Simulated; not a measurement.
Reactions of GeH9NSi2, SMILES `[SiH3][SiH2][NH][GeH3]`.

Isolated molecules relaxed with PBE0-D4/def2-TZVP; ΔE leaves out vibrations. CBS: MP2 limit from def2 TZ/QZ plus the TZ coupled-cluster correction, frozen cores. This one scheme is used for every species. DFT in def2-TZVPP. For As, Ge, Se outer-core shells are correlated without core-valence functions, which leaves a few kJ/mol of doubt a bond. Scalar relativity is left out up to krypton. Each species was taken in one conformer, which may not be the lowest.

| reaction | ωB97M-V (eV) | HF/CBS(def2) (eV) | CCSD/CBS(def2) (eV) | PBE0-D4 (eV) | CCSD(T)/CBS(def2) (eV) |
| --- | --- | --- | --- | --- | --- |
| `[SiH3][SiH2][NH][GeH3]` + `NC(Cl)=[Se]` → `[SiH3]NC(Cl)=[Se]` + `[SiH3][NH][GeH3]` | -0.52 | -0.60 | -0.52 | -0.34 | -0.53 |
| `[SiH3][SiH2][NH][GeH3]` + `OB(F)F` → `FB(F)O[SiH3]` + `[SiH3][NH][GeH3]` | -0.95 | -1.25 | -0.96 | -0.72 | -0.92 |
| `[SiH3][SiH2][NH][GeH3]` + `O[AsH2]` → `O[AsH][GeH3]` + `N[SiH2][SiH3]` | -0.26 | -0.12 | -0.22 | -0.33 | -0.23 |
| `[SiH3][SiH2][NH][GeH3]` + `BNC` → `BN(C)[SiH2][SiH3]` + `[NH2][GeH3]` | 0.18 | 0.28 | 0.19 | 0.19 | 0.17 |
| `[SiH3][SiH2][NH][GeH3]` + `O=C[SiH](O)Cl` → `O=C[SiH](Cl)O[SiH3]` + `[SiH3][NH][GeH3]` | -1.11 | -1.41 | -1.13 | -0.89 | -1.09 |
| `[SiH3][SiH2][NH][GeH3]` + `BNC=C` → `BN(C=C)[SiH2][SiH3]` + `[NH2][GeH3]` | 0.25 | 0.41 | 0.26 | 0.26 | 0.23 |
| `[SiH3][SiH2][NH][GeH3]` + `OC[SiH2]O` → `OC[SiH2]O[SiH3]` + `[SiH3][NH][GeH3]` | -1.18 | -1.51 | -1.20 | -0.95 | -1.16 |

Largest T1 diagnostic: 0.016, for `NC(Cl)=[Se]`.

Wall-clock times of runs on species here (5 to 16 atoms): PBE0-D4/def2-TZVPP single point (18 runs), 0.75 to 12 s each on 2 to 4 threads, plus one NVIDIA H100 GPU for one of the runs; PBE0-D4/def2-TZVP vibrational analysis (16 runs), 20 s to 4.5 min each on 2 to 4 threads, plus one NVIDIA H100 GPU for one of the runs. They ran on various AMD EPYC, Arm Neoverse and Intel Xeon processors (where recorded). Some hosts and some GPUs were shared with other jobs. The program was a development build.
